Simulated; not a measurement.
Reactions of CH6AlClSi (`[CH3][AlH][SiH2]Cl`).

Program: an electronic-structure code. Geometries: PBE0-D4/def2-TZVP. ΔE: electronic, gas phase. CCSD(T)/CBS is the MP2 limit (def2-TZVPP, def2-QZVPP) plus CCSD(T) − MP2 in def2-TZVPP, frozen cores. This one scheme is used for every species, atoms too. DFT in def2-TZVPP. No spin–orbit coupling; open shells (•) take unrestricted orbitals. Spin–orbit coupling would lower the free atoms: a little for Al, C, Cl, Si. Bonds to Se are less sure, by a few kJ/mol each and by 10 to 20 or more in all where they break to atoms, as the def2 sets lack core-valence functions. Scalar relativity is left out up to krypton. Each species was taken in one conformer, which may not be the lowest. Close contacts that the SMILES don't draw, and that count in the energies: Cl···Al 2.50 Å in `[SiH3][CH2][AlH][SiH2]Cl`.

```json
{"reaction": "`[CH3][AlH][SiH2]Cl` → Al• + C• + Cl• + 6 H• + Si•", "CCSD/CBS(def2) (kJ/mol)": "3092", "B2PLYP (kJ/mol)": "3071", "PBE-D4 (kJ/mol)": "3116", "CCSD(T)/CBS(def2) (kJ/mol)": "3125"}
{"reaction": "`[CH3][AlH][SiH2]Cl` → `[AlH2][SiH2]Cl` + `[CH2]` (triplet)", "CCSD/CBS(def2) (kJ/mol)": "471", "B2PLYP (kJ/mol)": "474", "PBE-D4 (kJ/mol)": "491", "CCSD(T)/CBS(def2) (kJ/mol)": "483"}
{"reaction": "`[CH3][AlH][SiH2]Cl` + `NC(N)=O` → `CNC(N)=O` + `[AlH2][SiH2]Cl`", "CCSD/CBS(def2) (kJ/mol)": "74", "B2PLYP (kJ/mol)": "73", "PBE-D4 (kJ/mol)": "75", "CCSD(T)/CBS(def2) (kJ/mol)": "74"}
{"reaction": "`[CH3][AlH][SiH2]Cl` + `C[SiH3]` → `[SiH3][CH2][AlH][SiH2]Cl` + CH₄", "CCSD/CBS(def2) (kJ/mol)": "-10", "B2PLYP (kJ/mol)": "-8", "PBE-D4 (kJ/mol)": "-22", "CCSD(T)/CBS(def2) (kJ/mol)": "-16"}
{"reaction": "`[CH3][AlH][SiH2]Cl` + `O[SiH2]OCF` → `O[SiH2]O[SiH2]Cl` + `[CH3][AlH][CH2]F`", "CCSD/CBS(def2) (kJ/mol)": "-151", "B2PLYP (kJ/mol)": "-148", "PBE-D4 (kJ/mol)": "-122", "CCSD(T)/CBS(def2) (kJ/mol)": "-149"}
{"reaction": "`[CH3][AlH][SiH2]Cl` → `[CH3][Al]([SiH3])[Cl]`", "CCSD/CBS(def2) (kJ/mol)": "-87", "B2PLYP (kJ/mol)": "-88", "PBE-D4 (kJ/mol)": "-85", "CCSD(T)/CBS(def2) (kJ/mol)": "-87"}
{"reaction": "`[CH3][AlH][SiH2]Cl` + `S[SiH2]C[SeH]` → `[CH3][AlH][SiH2][SeH]` + `S[SiH2]CCl`", "CCSD/CBS(def2) (kJ/mol)": "52", "B2PLYP (kJ/mol)": "52", "PBE-D4 (kJ/mol)": "45", "CCSD(T)/CBS(def2) (kJ/mol)": "51"}
{"reaction": "`[CH3][AlH][SiH2]Cl` + `CBN` → `CB[NH][AlH][CH3]` + `[SiH3]Cl`", "CCSD/CBS(def2) (kJ/mol)": "-80", "B2PLYP (kJ/mol)": "-82", "PBE-D4 (kJ/mol)": "-58", "CCSD(T)/CBS(def2) (kJ/mol)": "-79"}
{"reaction": "`[CH3][AlH][SiH2]Cl` + `C=CCOCF` → `C=[CH][AlH][SiH2]Cl` + `CCOCF`", "CCSD/CBS(def2) (kJ/mol)": "-5", "B2PLYP (kJ/mol)": "-5", "PBE-D4 (kJ/mol)": "-2", "CCSD(T)/CBS(def2) (kJ/mol)": "-5"}
{"reaction": "`[CH3][AlH][SiH2]Cl` + H–F → `[CH3][AlH][SiH2]F` + HCl", "CCSD/CBS(def2) (kJ/mol)": "-24", "B2PLYP (kJ/mol)": "-30", "PBE-D4 (kJ/mol)": "-18", "CCSD(T)/CBS(def2) (kJ/mol)": "-22"}
```

Largest T1 diagnostic: 0.018, for Al•.

Wall times of runs on species here (2 to 14 atoms): PBE-D4/def2-TZVPP single point (24 runs), 0.2 to 7 s each on 2 to 4 threads; PBE0-D4/def2-TZVPP single point (24 runs), 0.15 to 9.6 s each on 2 to 4 threads; CCSD(T)/def2-QZVPP single point (5 runs), 0.75 to 24 s each on 2 threads; PBE0-D4/def2-TZVP relaxation (24 runs), 0.65 s to 7.7 min each on 2 to 4 threads; PBE0-D4/def2-TZVP vibrational analysis (18 runs), 1.2 s to 5.8 min each on 2 to 4 threads; CCSD(T)/def2-TZVPP single point (24 runs), 0.25 s to 17 min each on 2 to 4 threads. They ran on various AMD EPYC, Arm Neoverse and Intel Xeon processors (where recorded). Some hosts were shared, and the program was a development build.
